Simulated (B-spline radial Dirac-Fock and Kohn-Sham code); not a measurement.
Kohn-Sham estimates against Dirac-Fock for the levels of Po⁴⁴⁺

System: Po⁴⁴⁺, configuration 1s2 2s2 2p6 3s2 3p6 3d10 4s2 4p6 4d4.

The density-functional columns are spherical, spin-unpolarised Dirac-Kohn-Sham results without Breit or QED terms: −ε is minus the orbital energy of the initial state and ΔSCF the difference of two total energies. The reference in the last column comes from Dirac-Fock ΔSCF + Breit + QED. All numbers are from a B-spline atomic structure program, in eV; a selection of levels is shown. The Kohn-Sham columns are given as differences from the reference. For the 1s level of heavy atoms much of the gap between ΔSCF and the reference is the Breit and QED part, -538.6 eV here; for other levels the error of the functional can be larger.

```
level  LDA −ε − DF  LDA ΔSCF − DF  Dirac-Fock
   1s       -170.5         +528.3     95229.2
   2s       -205.7          -48.9     19068.6
2p1/2       -146.0          +48.7     18373.9
2p3/2       -171.2           -6.7     15944.5
   3s       -122.8          -58.4      6230.5
3p1/2       -100.8          -32.6      5924.5
3p3/2        -99.1          -36.7      5358.0
3d3/2        -72.0           -0.5      4870.7
3d5/2        -74.1           -4.5      4752.7
   4s        -52.0          -18.3      2805.5
4p1/2        -35.0           -0.9      2663.7
4p3/2        -36.5           -4.5      2486.2
   4d        -29.0           +3.8      2258.4
```

Values without a named source are computed, but for edge energies of neutral atoms, which are taken from tables.
